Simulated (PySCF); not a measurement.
Peak assignment

Mapped SMILES: `[CH3:1]/[C:2](=[CH:3]\[CH2:4][SiH3:5])[O:6][SiH2:7][CH2:8][F:9]`. Each H is labelled by its parent atom.

Computed data (PySCF): shielding tensors at PBE0/pcSseg-1 (GIAO), structure optimised with GFN2-xTB. One averaged value for each set of equivalent atoms, one conformer, relativity neglected, no solvent.

References, each an isolated molecule treated in the same way: $^{13}$C (σ = 186.93 ppm), $^{1}$H (σ = 31.72 ppm) against TMS.

(1) Assign these signals to the numbered atoms. $^{13}$C{$^{1}$H} NMR (computed): δ 151.9 (C), 111.8 (CH), 77.0 (CH2), 15.5 (CH3), 10.8 (CH2).

(2) Assign these signals to the numbered atoms. $^{1}$H NMR (400 MHz, computed): δ 5.20 (t, 1H), 5.15 (m, 2H), 5.02 (m, 2H), 3.79 (t, 3H), 1.97 (s, 3H), 1.60 (m, 2H).

Results:

(1) 
151.9 → C2, alkene carbon bearing oxygen: an sp2 carbon further deshielded by the attached heteroatom
111.8 → C3, β carbon of an enol-ether or enamine type C=C: the O or N lone pair pushes π density onto this β carbon and shields it
77.0 → C8, sp3 CH2 bonded to F and Si: pulled downfield by the heteroatom
15.5 → C1, allylic methyl carbon: a saturated carbon with 1 carbon neighbour and no heteroatom attached
10.8 → C4, allylic sp3 CH2 bonded to Si: an electropositive neighbour leaves it electron-rich and shielded

(2) 
| δ (ppm) | atoms | environment | reason |
| --- | --- | --- | --- |
| 5.20 | H(C3) | hydrogen on a β carbon of an enol-ether or enamine type C=C | olefinic region |
| 5.15 | H(Si7) | hydrogen on a silicon bonded to C, O | – |
| 5.02 | H(C8) | hydrogen on an sp3 CH2 bonded to F and Si | its carbon carries F, hence the downfield position |
| 3.79 | H(Si5) | hydrogen on a silicon bonded to C | – |
| 1.97 | H(C1) | hydrogen on an allylic methyl carbon | allylic position |
| 1.60 | H(C4) | hydrogen on an allylic sp3 CH2 bonded to Si | allylic position |

H(C3) and H(Si7) lie closer than the usual error of such a calculation, so a measured spectrum could show them in the other order.

Splittings by $^{19}$F in the carbon and heteronuclear signals aren't shown, as no couplings were computed. Shifts are as computed. Against solution values, carbons near 30 ppm lie about +3 ppm off and those near 130 ppm about +5 ppm. Of 1211 compounds with measured shifts, 218 miss one by over three times the rms of a fit or turn the order of signals round; such compounds aren't used in these exercises. No couplings were computed; multiplicities are counted from neighbouring protons, with m where these are inequivalent, close in shift, in a saturated or five-membered ring or joined by F or P, and br s for small geminal =CH2 splittings.

Time and hardware: the PBE0/pcSseg-1 NMR shielding run behind this (22 atoms in its input) took 43 s (wall time) on one thread of Arm Neoverse V2, with a peak memory of 1 GiB. The host was shared, so the time is rough.
